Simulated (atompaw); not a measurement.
# Building the PAW (atompaw) potential for potassium (K) (PBE, scalar-relativistic).

atompaw 4.2.0.5 input, output lines left out:

```
K 19
GGA-PBE scalarrelativistic loggrid 1500 logderivrange -5 5 251
4 4 0 0 0 0
4 0 1
4 1 0
0 0 0
c
c
v
v
c
v
v
2
2.30 1.75 2.25 1.25
n
n
y
0.1
y
2.6
n
custom polynom2 7 10 vanderbiltortho gaussian
bessel
2.10
2.30
1.50
2.30
2.30
2.30
```

All-electron outer shells of the reference configuration (PBE, scalar-relativistic, ld1.x):

```json
{"shell": "2s", "level (eV)": "-353.41", "outermost node (bohr)": "0.11", "outermost maximum (bohr)": "0.32"}
{"shell": "2p", "level (eV)": "-280.12", "outermost node (bohr)": "–", "outermost maximum (bohr)": "0.26"}
{"shell": "3s", "level (eV)": "-35.34", "outermost node (bohr)": "0.48", "outermost maximum (bohr)": "1.08"}
{"shell": "3p", "level (eV)": "-18.81", "outermost node (bohr)": "0.45", "outermost maximum (bohr)": "1.15"}
{"shell": "4s", "level (eV)": "-2.32", "outermost node (bohr)": "1.59", "outermost maximum (bohr)": "4.18"}
{"shell": "4p", "level (eV)": "-0.80", "outermost node (bohr)": "1.88", "outermost maximum (bohr)": "5.71"}
```

(1) Estimate the cutoffs (Ry, on a coarse ladder) from which the occupation-weighted sum of valence levels, in a spherical-Bessel basis at the reference potential, stays within 10 and 1 mRy of its value at 400 Ry.

(2) Does the potential have ghost states?

(3) Is the overlap operator S = 1 + Σ q|β⟩⟨β| positive definite (Bessel basis up to 400 Ry)?

(4) Which valence shell sets the plane-wave cutoff?

Results:

(1) 21 Ry and 40 Ry.

(2) No extra level below or beside the all-electron valence levels (s, p, d, f tested).

(3) Yes: its lowest eigenvalue is 0.45 (p channel).

(4) 3p: its level needs 25 Ry to come within 1 mRy, against 10 Ry for 3s.

Cost: the atompaw run behind this took 2.1 s on one thread (processor not recorded).
